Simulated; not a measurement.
The same ligand exchange along the group B, Al, Ga, In.

Calculated with an electronic-structure code (gas phase, PBE0-D4/def2-TZVP geometries, no zero-point term in ΔE). CCSD(T)/CBS adds triple-zeta CCSD(T) − MP2 to the extrapolated MP2 energy (def2 sets, frozen cores). DFT in def2-TZVPP. Elements past krypton have def2 core potentials. For Ga, In, Se outer-core shells are correlated without core-valence functions, which leaves a few kJ/mol of doubt a bond. Scalar relativity is left out up to krypton. Each species was taken in one conformer, which may not be the lowest.

```
                                                          reaction  CCSD(T)/CBS(def2) (kcal/mol)
                `C[Se]B(F)F` + silanol → `FB(F)O[SiH3]` + `C[SeH]`                         -17.4
`C[Se][Al]([F])[F]` + silanol → `[F][Al]([F])[O][SiH3]` + `C[SeH]`                             ?
`C[Se][Ga]([F])[F]` + silanol → `[F][Ga]([F])[O][SiH3]` + `C[SeH]`                          10.7
`C[Se][In]([F])[F]` + silanol → `[F][In]([F])[O][SiH3]` + `C[SeH]`                          19.9
```

(1) Fill in the missing values. (Estimate.)

Largest T1 diagnostic: 0.017, for `[F][In]([F])[O][SiH3]`.

Answers

(1) The program gave: `C[Se][Al]([F])[F]` + silanol → `[F][Al]([F])[O][SiH3]` + `C[SeH]`: -9.8 kcal/mol.

Wall-clock times of runs on species here (6 to 8 atoms): PBE0-D4/def2-TZVPP single point (10 runs), 1 to 4.8 s each; CCSD(T)/def2-TZVPP single point (10 runs), 5.5 s to 5 min each. They ran on 2 to 4 threads of Arm Neoverse V1 or Arm Neoverse V2 (where recorded). Some hosts were shared with other jobs. The program was a development build.
